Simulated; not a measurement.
Values are calculated unless marked as measured or tabulated.
Li2+, configuration 1s0.5 2s0.5 (fractional occupations, a model configuration). Level of theory: scalar-relativistic Kohn-Sham, LDA (Slater exchange, Perdew-Wang correlation), spin-polarised, spherical densities, finite nucleus; open shells are filled with parallel spins first; Fermi nuclear charge, rms radius 2.444 fm (a radial shooting solver on a logarithmic mesh with Libxc functionals).

Radial electron density D(r) = 4 pi r^2 rho(r):

r (bohr)  D(r) (e/bohr)
0.01679         0.01581
0.02034         0.02272
0.02465         0.03249
0.02986         0.04622
0.03618         0.06531
0.04384         0.09154
0.05312          0.1270
0.06437          0.1742
0.07799          0.2354
0.0945           0.3125
0.1145           0.4060
0.1387           0.5137
0.1681           0.6294
0.2037           0.7416
0.2468           0.8327
0.2991           0.8817
0.3595           0.8708
0.4356           0.7890
0.5278           0.6442
0.6395           0.4682
0.7748           0.3095
0.9388           0.2131
1.138            0.1955
1.378            0.2325
1.67             0.2710
2.024            0.2625
2.452            0.1979
2.971            0.1111
3.6             0.04433
4.362           0.01189
5.285          0.002002
6.404         0.0001953

D(r) has 2 maxima, at r = 0.319, 1.79 bohr, and minima at 1.08 bohr, inside which lie 0.52 electrons.

Timing: the calculation behind this took 0.04 s of wall time on one thread (processor not recorded).
